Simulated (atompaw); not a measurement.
## Ag PAW (atompaw): all-electron and pseudo phase curves

```json
{
 "Element": "Ag",
 "Generator": "atompaw 4.2.0.5",
 "Type": "PAW",
 "Functional": "LDA (PW92)",
 "Relativity": "scalar-relativistic",
 "Frozen core": "[Ar] 3d10 4s2",
 "Valence charge": "17",
 "Reference configuration": "4p6 4d10 5s0 5p1",
 "Partial waves": "5s (bound, empty); 5s channel at 0.6 Ry; 4p (bound); 5p (bound); 4d (bound); 4d channel at -0.35 Ry",
 "Local potential": "troulliermartins scheme with l = 3 at 0 Ry, radius 1.80 bohr",
 "Core correction": "smooth core density matched at 1.90 bohr",
 "Augmentation charge": "sinc compensation charge, radius 2.60 bohr; PAW radius 2.65 bohr; waves and projectors: bloechl"
}
```

The phase is arctan(r·u′/u) with u = r·R(r), unwrapped; energies in Ry, scanned from -6 to 5 Ry. A pole is an energy at which the radial function vanishes at the test radius. The pseudo phase is shifted by a multiple of π to meet the all-electron one at the reference energy, and phase errors are pseudo minus all-electron; the curves can meet again beyond the range given. Levels narrower than the energy grid can be missing from the lists of poles.

| channel | radius (bohr) | reference energy (Ry) | poles, all-electron | poles, pseudo | unbroken range about the reference energy with phases within 0.05 rad | phase error 1 Ry above the reference energy (rad) |
| --- | --- | --- | --- | --- | --- | --- |
| s | 2.66 | -0.44 | 1.43 | -1.68, 1.44 | -1.6 to 3.9 | +0.000 |
| p | 2.66 | -0.14 | -4.46, 2.63 | -4.46, 2.44 | below 3.5 | -0.009 |
| d | 2.66 | -0.71 | -0.51, 4.86 | -0.51, 4.79 | the whole range | -0.000 |

Note: ghost state, extra bound levels that the all-electron valence spectrum of the same l lacks: s at -23.0 eV. A true bound ghost makes a file unfit for plane-wave use.

Phases in the p channel:

| E (Ry) | all-electron | pseudo |
| --- | --- | --- |
| -6.00 | 1.407 | 1.407 |
| -5.76 | 1.402 | 1.402 |
| -5.52 | 1.397 | 1.397 |
| -5.28 | 1.391 | 1.391 |
| -5.04 | 1.384 | 1.383 |
| -4.80 | 1.371 | 1.370 |
| -4.56 | 1.311 | 1.310 |
| -4.32 | -1.721 | -1.722 |
| -4.08 | -1.753 | -1.753 |
| -3.84 | -1.766 | -1.766 |
| -3.60 | -1.776 | -1.777 |
| -3.36 | -1.786 | -1.787 |
| -3.12 | -1.797 | -1.798 |
| -2.88 | -1.808 | -1.809 |
| -2.64 | -1.821 | -1.822 |
| -2.40 | -1.837 | -1.837 |
| -2.16 | -1.854 | -1.855 |
| -1.92 | -1.875 | -1.876 |
| -1.68 | -1.900 | -1.901 |
| -1.44 | -1.932 | -1.933 |
| -1.20 | -1.974 | -1.975 |
| -0.96 | -2.029 | -2.030 |
| -0.72 | -2.108 | -2.108 |
| -0.48 | -2.227 | -2.227 |
| -0.24 | -2.421 | -2.421 |
| 0.00 | -2.756 | -2.757 |
| 0.24 | -3.275 | -3.278 |
| 0.48 | -3.793 | -3.800 |
| 0.72 | -4.128 | -4.136 |
| 0.96 | -4.322 | -4.332 |
| 1.20 | -4.442 | -4.452 |
| 1.44 | -4.522 | -4.533 |
| 1.68 | -4.580 | -4.592 |
| 1.92 | -4.624 | -4.638 |
| 2.16 | -4.659 | -4.675 |
| 2.40 | -4.688 | -4.707 |
| 2.64 | -4.714 | -4.737 |
| 2.88 | -4.737 | -4.764 |
| 3.12 | -4.758 | -4.792 |
| 3.36 | -4.779 | -4.821 |
| 3.60 | -4.799 | -4.854 |
| 3.84 | -4.820 | -4.894 |
| 4.08 | -4.843 | -4.944 |
| 4.32 | -4.867 | -5.015 |
| 4.56 | -4.895 | -5.126 |
| 4.80 | -4.929 | -5.331 |

The atompaw run behind this took 8.9 s of wall time on one thread (processor not recorded).
